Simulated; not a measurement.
Series: Ge29H36 with surface Ge-H replaced by Ge-CH3. Gas-phase values, no solvent. Each species was relaxed from one start; no search for lower structures was made at this level. All members: neutral, multiplicity 1. Level: PBE-D3(BJ)/def2-SVP.  Orbital energies are measured against the vacuum level.

```
species                                                        k (number of CH3 groups)  HOMO (eV)
-------------------------------------------------------------  ------------------------  ---------
Ge29H36 nanodot                                                                       0      -5.91
Ge29H35(CH3)1 nanodot, groups spread as far apart as possible                         1   withheld
Ge29H34(CH3)2 nanodot, groups spread as far apart as possible                         2      -5.81
Ge29H32(CH3)4 nanodot, groups spread as far apart as possible                         4      -5.75
Ge29H30(CH3)6 nanodot, groups spread as far apart as possible                         6      -5.66
Ge29H27(CH3)9 nanodot, groups spread as far apart as possible                         9      -5.57
```

### Question
Fit HOMO = a + b·x to the 5 complete rows by least squares, with x = k, the number of CH3 groups. Give a, b and the rms residual, and predict the withheld value.

### Answer
Means of the 5 rows: x̄ = 4.2, ȳ = -5.74 eV. Σ(x − x̄)² = 48.8 and Σ(x − x̄)(y − ȳ) = 1.83, so b = 0.038 and a = ȳ − b·x̄ = -5.900 eV. The rms residual is 0.011 eV. At x = 1 the line gives -5.86 eV. The run for Ge29H35(CH3)1 nanodot, groups spread as far apart as possible gave -5.86 eV, so the line is off by 0.00 eV, within twice the rms residual.

Codes: unnamed code.
